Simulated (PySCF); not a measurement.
B(F)(Me)2(OH2) (C2H8BFO), SMILES CB(F)C.O (of its parts, which are bonded in the computed structure), neutral, multiplicity 1. Atoms are numbered in the order given.

```xyz
13

B      0.1295     0.2504     0.0000
F      1.4480    -0.1702     0.0000
C     -0.3994     0.8240     1.3843
H     -0.0664     0.2315     2.2552
H      0.0106     1.8400     1.5249
H     -1.4970     0.9116     1.4216
C     -0.3994     0.8240    -1.3843
H     -0.0664     0.2315    -2.2552
H     -1.4970     0.9116    -1.4216
H      0.0106     1.8400    -1.5249
O     -0.6568    -1.4691     0.0000
H     -0.2635    -1.9106    -0.7696
H     -0.2635    -1.9106     0.7696
```

Geometry optimised at B3LYP-D3(BJ)/def2-SVP. The structure was generated by enumeration; whether it is a known compound was not checked.

The numbers are results of TDA-PBE/def2-SVPD run with PySCF, not measurements.

Vertical excitations. The molecule is in vacuum. State labels are in the subgroup Cs.

Computed excitation energies, oscillator strengths and character:
| state | symmetry | energy (eV) | λ (nm) | f | main pairs |
|---|---|---|---|---|---|
| S1 | A" | 5.45 | 228 | 0.013 | HOMO→LUMO 100 % |
| S2 | A' | 6.85 | 181 | 0.074 | HOMO−1→LUMO 97 % |
| S3 | A' | 7.12 | 174 | 0.017 | HOMO→LUMO+1 97 % |
| S4 | A" | 7.15 | 173 | 0.039 | HOMO→LUMO+2 99 % |
| S5 | A" | 7.36 | 169 | 0.001 | HOMO−2→LUMO 100 % |
| S6 | A' | 7.69 | 161 | 0.020 | HOMO−3→LUMO 99 % |
| S7 | A" | 7.73 | 160 | 0.002 | HOMO−4→LUMO 99 % |
| S8 | A" | 7.87 | 157 | 0.002 | HOMO→LUMO+3 95 % |
| S9 | A' | 7.95 | 156 | 0.042 | HOMO−5→LUMO 99 % |
| S10 | A" | 8.19 | 151 | 0.001 | HOMO→LUMO+5 96 % |
| T1 | A" | 5.39 | 230 | 0 | HOMO→LUMO 100 % |
| T2 | A' | 6.62 | 187 | 0 | HOMO−1→LUMO 99 % |
| T3 | A" | 6.99 | 177 | 0 | HOMO→LUMO+2 97 % |
| T4 | A' | 7.02 | 177 | 0 | HOMO→LUMO+1 100 % |
Triplets are in the Tamm–Dancoff approximation.
